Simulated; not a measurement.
Results of a calculation; reference values are marked as such.
Charge is removed step by step from the 6p3/2 level of neutral copernicium, starting from [Hg] 5f14 6p(1/2: 2, 3/2: 4) 6d10 7s2. Code: a radial shooting solver on a logarithmic mesh with Libxc functionals. Model: Dirac Kohn-Sham, PBE, spin-unpolarised, spherical densities, point nucleus.

removed (e),E - E(0) (eV),eigenvalue (eV),E minus straight line (eV)
0,0.000,-52.349,0.000
0.125,6.634,-53.804,-0.667
0.25,13.452,-55.290,-1.150
0.375,20.458,-56.803,-1.445
0.5,27.654,-58.342,-1.550
0.625,35.044,-59.906,-1.461
0.75,42.632,-61.494,-1.175
0.875,50.419,-63.103,-0.689
1,58.408,-64.734,0.000

Removing the whole electron costs 58.408 eV by Delta-SCF, against 52.349 eV from minus the eigenvalue at the starting occupation. Slater's transition state (half an electron removed) gives 58.342 eV. Integrating minus the eigenvalue over the occupation (Janak's theorem) gives 58.408 eV. The mean slope of the eigenvalue, de/dn, is 12.4 eV per electron.

Cost: 9 timed runs behind this took 0.18 to 0.21 s of wall time each (median 0.19 s), on one thread (processor not recorded).
